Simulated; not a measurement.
## Isomers

Structures of CH3FSi2, singlet, relaxed at PBE0-D4/def2-TZVP (vibrations not checked; lower isomers may exist, and structures with a doubtful reference or unclear bonds are left out). Basis: def2-TZVPP; cores frozen in the correlated methods. B3LYP uses VWN-RPA correlation.

**Question.** Rank them by CCSD(T) energy, lowest first, and give each one's height above the lowest. Links in brackets join atoms within 1.22 times the sum of their covalent radii (1.1 for two metals). (An estimate is asked for; the value comes from the calculation.)
A.
CH₃FSi₂ ([F][CH]1[Si]23[H][Si]12[H]3)
```
7
angstrom
F -0.3241 -1.7500 0.5490
C 0.5488 -0.6849 0.3649
Si 0.2023 0.8397 1.4609
Si -0.0009 0.5904 -0.9455
H 1.5780 -1.0365 0.3145
H -1.0072 1.1747 0.3036
H 0.9324 1.5816 0.0977
```
B.
CH₃FSi₂ ([F][SiH]1[CH][SiH]1)
```
7
angstrom
C -0.0337 0.5586 0.2990
Si -1.2213 -0.6819 0.1166
Si 0.9519 -0.9547 0.0933
F 1.8000 -1.5466 1.3139
H 0.1327 1.6148 0.4695
H -2.7102 -0.6942 0.1958
H 1.7857 -1.2685 -1.0884
```
C.
a complex of CH₂Si₂ ([CH]1[Si][SiH]1) + HF
```
7
angstrom
C -0.9490 0.1433 0.0622
Si -1.0609 -1.1006 -1.2720
Si 0.6497 0.2462 -0.6314
F 0.2560 -1.6873 2.1810
H -1.6318 0.5499 0.8002
H 1.6996 1.1941 -0.1591
H -0.1304 -1.1941 1.4892
```
D.
CH₃FSi₂ ([F][SiH2][CH][Si])
```
7
angstrom
C -0.9383 0.1634 -0.5635
Si -2.0359 -1.0955 -0.2382
Si 0.6785 0.0668 0.2819
F 0.6326 -1.2796 1.1742
H -1.1053 1.0149 -1.2223
H 0.9363 1.1957 1.2125
H 1.8321 -0.0656 -0.6446
```

**Answer.** Computed: D (0.000 eV), B (0.566 eV), C (2.557 eV), A (2.696 eV). Heights count from the lowest.

**Question.** Do PBE-D4, r2SCAN-D4, PBE0-D4, B3LYP-D4, wB97M-V, HF, MP2 give the same order? (Judge from chemistry; the calculation decides.)

**Answer.** The calculation gives: Lowest first: PBE-D4 D < B < A < C; r2SCAN-D4 D < B < A < C; PBE0-D4 D < B < A < C; wB97M-V D < B < A < C. The others agree with CCSD(T).

The T1 diagnostic stays at or below 0.019.

For scale, one of the runs: CCSD(T)/def2-TZVPP, 188 basis functions, launched by `dft run in.yaml --threads 2 --pin off --events-out ev --progress --plain --max-ram 4352MiB`. Time: 26 s of wall clock on 2 CPU threads of an Intel Xeon Platinum 8488C; the host was shared. Peak host memory: 1.9 GiB.
